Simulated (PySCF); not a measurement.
**Atomic charges against the basis set**

C₂H₈B₂.
Geometry (PBE0-D3(BJ)/def2-SVP, Å), atoms numbered from 1 in this order:
```
atom  x, y, z in Å
B1    -0.7713    1.5561    0.3934
B2    -0.0586    0.1032   -0.0021
C3    -0.9188   -1.1847   -0.3116
C4     1.5174   -0.0292    0.0083
H5    -1.0175    2.3894   -0.4551
H6    -1.0561    1.8696    1.5309
H7    -0.4030   -1.9185   -0.9515
H8    -1.0765   -1.6777    0.6676
H9    -1.9232   -0.9907   -0.7172
H10    2.0888    0.9066    0.0926
H11    1.7740   -0.6508    0.8874
H12    1.8781   -0.5929   -0.8685
```

PBE0 throughout (PySCF), one geometry, spherical d and f functions. Isolated species at its PBE0-D3(BJ)/def2-SVP geometry, gas phase. Atoms taken as equivalent share a column and are averaged.

Mulliken charges (e):

```json
{"basis": "STO-3G", "functions": "28", "B1": "+0.059", "B2": "+0.222", "C3/C4": "-0.333", "H5/H6": "-0.042", "H7 (×6)": "+0.078"}
{"basis": "6-31G", "functions": "52", "B1": "-0.023", "B2": "+0.483", "C3/C4": "-0.725", "H5/H6": "-0.024", "H7 (×6)": "+0.173"}
{"basis": "pcSseg-0", "functions": "52", "B1": "-0.057", "B2": "+0.589", "C3/C4": "-1.030", "H5/H6": "+0.042", "H7 (×6)": "+0.241"}
{"basis": "6-31G*", "functions": "72", "B1": "-0.100", "B2": "+0.403", "C3/C4": "-0.705", "H5/H6": "+0.004", "H7 (×6)": "+0.183"}
{"basis": "cc-pVDZ", "functions": "96", "B1": "+0.002", "B2": "-0.044", "C3/C4": "-0.131", "H5/H6": "-0.002", "H7 (×6)": "+0.051"}
{"basis": "def2-SVP", "functions": "96", "B1": "-0.017", "B2": "-0.022", "C3/C4": "-0.154", "H5/H6": "-0.003", "H7 (×6)": "+0.059"}
{"basis": "6-311+G(2d,p)", "functions": "156", "B1": "+0.028", "B2": "+0.257", "C3/C4": "-0.613", "H5/H6": "+0.005", "H7 (×6)": "+0.155"}
{"basis": "aug-cc-pVDZ", "functions": "164", "B1": "-1.405", "B2": "+0.699", "C3/C4": "+0.520", "H5/H6": "+0.630", "H7 (×6)": "-0.266"}
{"basis": "def2-TZVP", "functions": "172", "B1": "-0.134", "B2": "+0.140", "C3/C4": "-0.439", "H5/H6": "+0.028", "H7 (×6)": "+0.136"}
{"basis": "IGLO-III", "functions": "220", "B1": "+0.050", "B2": "+0.322", "C3/C4": "-0.512", "H5/H6": "-0.043", "H7 (×6)": "+0.123"}
{"basis": "cc-pVTZ", "functions": "232", "B1": "-0.159", "B2": "+0.174", "C3/C4": "-0.357", "H5/H6": "+0.035", "H7 (×6)": "+0.105"}
```

IAO charges (e):

| basis | functions | B1 | B2 | C3/C4 | H5/H6 | H7 (×6) |
| --- | --- | --- | --- | --- | --- | --- |
| STO-3G | 28 | -0.015 | +0.173 | -0.508 | +0.010 | +0.140 |
| 6-31G | 52 | -0.083 | +0.205 | -0.563 | +0.030 | +0.157 |
| pcSseg-0 | 52 | -0.089 | +0.190 | -0.552 | +0.034 | +0.156 |
| 6-31G* | 72 | -0.067 | +0.205 | -0.545 | +0.023 | +0.151 |
| cc-pVDZ | 96 | -0.085 | +0.205 | -0.545 | +0.030 | +0.151 |
| def2-SVP | 96 | -0.074 | +0.198 | -0.534 | +0.027 | +0.149 |
| 6-311+G(2d,p) | 156 | -0.084 | +0.208 | -0.562 | +0.031 | +0.157 |
| aug-cc-pVDZ | 164 | -0.086 | +0.208 | -0.560 | +0.031 | +0.156 |
| def2-TZVP | 172 | -0.085 | +0.208 | -0.562 | +0.031 | +0.157 |
| IGLO-III | 220 | -0.085 | +0.208 | -0.564 | +0.031 | +0.157 |
| cc-pVTZ | 232 | -0.086 | +0.208 | -0.563 | +0.031 | +0.157 |

Hirshfeld charges (e):

| basis | functions | B1 | B2 | C3/C4 | H5/H6 | H7 (×6) |
| --- | --- | --- | --- | --- | --- | --- |
| STO-3G | 28 | +0.108 | +0.126 | -0.105 | -0.065 | +0.018 |
| 6-31G | 52 | +0.081 | +0.127 | -0.168 | -0.055 | +0.040 |
| pcSseg-0 | 52 | +0.087 | +0.129 | -0.174 | -0.057 | +0.041 |
| 6-31G* | 72 | +0.083 | +0.125 | -0.168 | -0.056 | +0.040 |
| cc-pVDZ | 96 | +0.083 | +0.128 | -0.179 | -0.055 | +0.043 |
| def2-SVP | 96 | +0.082 | +0.130 | -0.184 | -0.055 | +0.044 |
| 6-311+G(2d,p) | 156 | +0.090 | +0.128 | -0.185 | -0.055 | +0.044 |
| aug-cc-pVDZ | 164 | +0.086 | +0.132 | -0.193 | -0.053 | +0.046 |
| def2-TZVP | 172 | +0.085 | +0.130 | -0.188 | -0.054 | +0.045 |
| IGLO-III | 220 | +0.085 | +0.133 | -0.193 | -0.054 | +0.046 |
| cc-pVTZ | 232 | +0.084 | +0.132 | -0.189 | -0.055 | +0.045 |

Some averages cover members that differ in this geometry, most widely: H7 (×6), Mulliken in aug-cc-pVDZ -0.397 to -0.132; H7 (×6), Mulliken in 6-311+G(2d,p) +0.144 to +0.173; H7 (×6), IAO in pcSseg-0 +0.143 to +0.171; H7 (×6), Mulliken in cc-pVDZ +0.038 to +0.067 e.

**Question.** Which scheme is steadiest as the basis changes?

**Answer.** Largest range over the bases for any column: IAO 0.07 e, Hirshfeld 0.09 e, Mulliken 1.55 e. IAO charges move least and Mulliken charges most, counted in e. Without the minimal STO-3G basis the ranges are IAO 0.03, Hirshfeld 0.03, Mulliken 1.55 e.

**Question.** How much do the charges still move between the two largest bases, IGLO-III and cc-pVTZ?

**Answer.** At most, over all atoms: Mulliken 0.209 e, IAO 0.001 e, Hirshfeld 0.004 e.

**Question.** What do the same runs give for the total energy, the frontier levels and the dipole moment?

**Answer.** 
```tsv
basis	energy (Eh)	HOMO (eV)	LUMO (eV)	μ (D)
STO-3G	-128.9650	-6.12	1.75	0.67
6-31G	-130.4835	-7.45	-1.05	0.85
pcSseg-0	-130.2299	-7.82	-1.44	0.81
6-31G*	-130.5053	-7.43	-1.03	0.82
cc-pVDZ	-130.5141	-7.54	-1.31	0.83
def2-SVP	-130.4157	-7.59	-1.33	0.81
6-311+G(2d,p)	-130.5463	-7.66	-1.50	0.74
aug-cc-pVDZ	-130.5210	-7.63	-1.49	0.73
def2-TZVP	-130.5544	-7.64	-1.46	0.76
IGLO-III	-130.5610	-7.66	-1.50	0.74
cc-pVTZ	-130.5538	-7.64	-1.44	0.77
```

The dipole is fixed by the density alone, so its range of 0.18 D shows that the density itself changes with the basis, not only its division among atoms.

Time and hardware: 11 timed runs behind this (inputs of 12 atoms) needed 1.8 to 19 s of wall time each (median 5.3 s), on one thread of Arm Neoverse V1 or Arm Neoverse V2. Of these: PBE0/STO-3G NMR shielding, 1.8 s; PBE0/6-31G NMR shielding, 3.3 s; PBE0/def2-SVP NMR shielding, 5 s; PBE0/6-311+G(2d,p) NMR shielding, 10 s; PBE0/def2-TZVP NMR shielding, 12 s; PBE0/cc-pVTZ NMR shielding, 19 s. The times give a sense of scale, and aren't a controlled comparison. The hosts were shared with other jobs.
